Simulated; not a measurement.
Species: Cn. Configuration: [Rn] 5f14 6d10 7s2 (a chosen configuration; the ground configuration is not known). Calculated with a radial shooting solver on a logarithmic mesh with Libxc functionals: scalar-relativistic Kohn-Sham, Wu-Cohen GGA, spin-polarised, spherical densities, finite nucleus; Fermi nuclear charge, rms radius 6.07 fm (estimated from 0.836 A^(1/3) + 0.57 fm).

Unscreened Slater integrals over Kohn-Sham orbitals (hartree). They are taken over the spin-up orbitals.

\begin{tabular}{lr}
integral & value \\ \hline
F0(6d,6d) & 0.51841 \\
F2(6d,6d) & 0.27061 \\
F4(6d,6d) & 0.17963 \\
F0(6d,7s) & 0.41797 \\
G2(6d,7s) & 0.14747 \\
F0(6d,6p) & 0.60607 \\
F2(6d,6p) & 0.29067 \\
G1(6d,6p) & 0.32223 \\
G3(6d,6p) & 0.20251 \\
F0(6d,5f) & 0.65878 \\
F2(6d,5f) & 0.18932 \\
F4(6d,5f) & 0.092897 \\
G1(6d,5f) & 0.061254 \\
G3(6d,5f) & 0.055755 \\
G5(6d,5f) & 0.045230 \\
F0(7s,7s) & 0.36860 \\
F0(7s,6p) & 0.45296 \\
G1(7s,6p) & 0.049191 \\
F0(7s,5f) & 0.47412 \\
G3(7s,5f) & 0.018288 \\
F0(6p,6p) & 0.77115 \\
F2(6p,6p) & 0.42231 \\
F0(6p,5f) & 0.90567 \\
F2(6p,5f) & 0.36529 \\
G2(6p,5f) & 0.17235 \\
G4(6p,5f) & 0.13835 \\
F0(5f,5f) & 1.2712 \\
F2(5f,5f) & 0.64912 \\
F4(5f,5f) & 0.43364 \\
F6(5f,5f) & 0.32268 \\
\end{tabular}

The calculation behind this took 0.48 s of wall time on one thread (processor not recorded).
